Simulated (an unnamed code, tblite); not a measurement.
Forces on RhPh(CO)4 (C10H5O4Rh) at its r2SCAN-D4/def2-SVP geometry. Charge 0, multiplicity 1.

In the def2 sets Rh takes a core potential; there is no spin–orbit coupling. The xTB rows come from tblite. The restricted singlet is unstable towards broken spin symmetry in Hartree–Fock (as tested in another run); at r2SCAN-D4/def2-TZVP, ωB97X-V/def2-TZVP this wasn't settled.

GFN2-xTB (tblite), largest force 0.65 eV/Å:

```xyz
20
positions Å, forces eV/Å
Rh   -0.783    1.526    0.813   -0.177    0.534    0.326
C     0.079   -0.187   -0.107    0.004    0.151    0.165
C     1.171   -0.049   -0.981    0.055   -0.534   -0.085
C     1.764   -1.171   -1.571   -0.176   -0.027    0.139
C     1.289   -2.454   -1.289   -0.130    0.248    0.136
C     0.221   -2.604   -0.403    0.077    0.207   -0.057
C    -0.376   -1.483    0.188    0.371   -0.252   -0.320
H     1.582    0.938   -1.207   -0.099   -0.356    0.041
H     2.610   -1.034   -2.253   -0.359   -0.077    0.289
H     1.755   -3.330   -1.749   -0.202    0.380    0.201
H    -0.156   -3.602   -0.158    0.173    0.422   -0.115
H    -1.196   -1.642    0.893    0.284   -0.005   -0.243
C    -1.420    3.101    1.763    0.082   -0.161   -0.081
O    -1.765    4.025    2.341    0.144   -0.373   -0.230
C    -2.480    0.574    0.902   -0.355   -0.289    0.051
O    -3.480    0.014    0.910    0.390    0.237   -0.041
C    -0.573    2.426   -0.901    0.127    0.163   -0.354
O    -0.475    2.910   -1.935   -0.067   -0.227    0.389
C     0.678    1.157    2.029    0.088   -0.062    0.015
O     1.556    0.885    2.715   -0.230    0.023   -0.227
```

r2SCAN-D4/def2-TZVP (unnamed code), largest force 0.63 eV/Å:

```
Rh 0.029 0.020 0.024
C 0.177 -0.299 -0.143
C -0.031 -0.048 0.017
C -0.038 -0.017 0.033
C -0.027 0.053 0.033
C 0.027 0.041 -0.020
C 0.046 0.018 -0.038
H -0.126 -0.292 0.071
H -0.249 -0.041 0.201
H -0.142 0.265 0.139
H 0.111 0.297 -0.073
H 0.247 0.041 -0.205
C -0.167 0.446 0.279
O 0.189 -0.509 -0.318
C -0.514 -0.283 0.004
O 0.528 0.303 0.004
C 0.050 0.246 -0.539
O -0.050 -0.257 0.572
C 0.403 -0.127 0.325
O -0.463 0.144 -0.367
```

ωB97X-V/def2-TZVP (unnamed code), largest force 1.84 eV/Å:

```
Rh 0.314 -0.313 -0.064
C -0.019 0.026 0.007
C -0.069 -0.261 0.019
C -0.064 0.024 0.067
C -0.053 0.099 0.059
C 0.013 0.090 0.004
C 0.202 -0.016 -0.182
H -0.107 -0.255 0.053
H -0.220 -0.054 0.176
H -0.128 0.236 0.123
H 0.111 0.257 -0.075
H 0.213 0.025 -0.183
C -0.471 1.295 0.820
O 0.415 -1.147 -0.726
C -1.615 -0.878 0.030
O 1.235 0.684 0.000
C 0.153 0.796 -1.645
O -0.110 -0.599 1.298
C 1.297 -0.353 1.080
O -1.097 0.343 -0.864
```

Wall times with 20 atoms in the input: r2SCAN-D4/def2-TZVP single point in the unnamed code, 19 s on 4 threads; wB97X-V/def2-TZVP single point in the unnamed code, 55 s on 4 threads. They ran on Intel Xeon 6975P-C. The times give a sense of scale, and aren't a controlled comparison. The hosts were shared, so the times are rough. The unnamed code was a development build.
